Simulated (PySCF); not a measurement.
# How methods differ on the excitation energy of Md²⁺

Md²⁺ [Rn] 5f13 (2F) → Md²⁺ [Rn] 5f12 6d1 (high-spin determinant), as a difference of total energies. Computed with PySCF 2.14 in cc-pVDZ-X2C (9s8p6d4f1g, 100 functions), with scalar relativity by spin-free X2C-1e. Correlated levels: valence: [Xe] 4f14 5d10 frozen; valence and next inner shell: [Kr] 4d10 4f14 frozen. The calculations carry no spin-orbit coupling.

| method | excitation energy (eV) |
| --- | --- |
| UHF | 4.543 |
| LDA | 7.501 |
| PBE | 7.203 |
| PBE0 | 6.704 |
| r2SCAN | 6.558 |
| MP2 (valence) | 7.476 |
| SCS-MP2 (valence) | 7.210 |
| MP2 (valence and next inner shell) | 7.409 |
| SCS-MP2 (valence and next inner shell) | 7.084 |

Question: How much does correlation contribute at MP2 (valence and next inner shell)?

Answer: 7.409 − (4.543) = 2.866 eV, measured against UHF.

A first-order spin-orbit estimate (lowest level to lowest level, LS coupling) adds -0.293 eV.

One determinant can mix LS terms or lose the atom's symmetry, so its energy needn't be that of a pure term.
